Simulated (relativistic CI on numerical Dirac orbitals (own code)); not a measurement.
## Slater and spin-orbit integrals, Mc LXIII

Computed by Dirac-Coulomb-Breit CI, separate exchange-only KLI orbitals for each configuration, model QED (radiative potential, 1s self-energy scaled to tabulated hydrogen-like ionisation energies up to Z = 110 and extrapolated), unscaled Slater integrals (own radial code, finite nucleus).

Slater integrals F^k, G^k are unscaled and averaged over j, outside the closed core [Ar] 3d10 4p6 4d10; ζ comes from projecting the Hamiltonian with its Breit term on Σ l·s of the shell.

- 4s²4f⁷: F^2(4f,4f) = 483400, F^4(4f,4f) = 317590, F^6(4f,4f) = 233090, ζ(4f) = 112210 cm⁻¹; <r>(4f) = 0.2209, <r^2>(4f) = 0.0553 (bohr units).
- 4s²4f⁶5s: F^2(4f,4f) = 485630, F^4(4f,4f) = 319130, F^6(4f,4f) = 234250, ζ(4f) = 113440, G^3(4f,5s) = 70099 cm⁻¹; <r>(4f) = 0.22, <r^2>(4f) = 0.05485, <r>(5s) = 0.377, <r^2>(5s) = 0.1592 (bohr units).
- 4s²4f⁵5s²: F^2(4f,4f) = 487970, F^4(4f,4f) = 320760, F^6(4f,4f) = 235480, ζ(4f) = 114680 cm⁻¹; <r>(4f) = 0.2191, <r^2>(4f) = 0.05439 (bohr units).

Averages of the first 6 configurations, taken without configuration mixing, which lowers the lowest level and can move excited configurations by several eV; other configurations of the list can lie among them:

```json
{"Configuration": "4s²4f⁷", "Parity": "odd", "States": "3432", "Average energy above the lowest level (eV)": "160.8"}
{"Configuration": "4s²4f⁶5s", "Parity": "even", "States": "6006", "Average energy above the lowest level (eV)": "807.5"}
{"Configuration": "4s²4f⁵5s²", "Parity": "odd", "States": "2002", "Average energy above the lowest level (eV)": "1473.7"}
{"Configuration": "4s4f⁸", "Parity": "even", "States": "6006", "Average energy above the lowest level (eV)": "2425.6"}
{"Configuration": "4f⁹", "Parity": "odd", "States": "2002", "Average energy above the lowest level (eV)": "4695.9"}
{"Configuration": "4f⁷5s²", "Parity": "odd", "States": "3432", "Average energy above the lowest level (eV)": "6015.2"}
```

Timing: the calculation behind this took 0.66 s of wall time on one thread (processor not recorded).
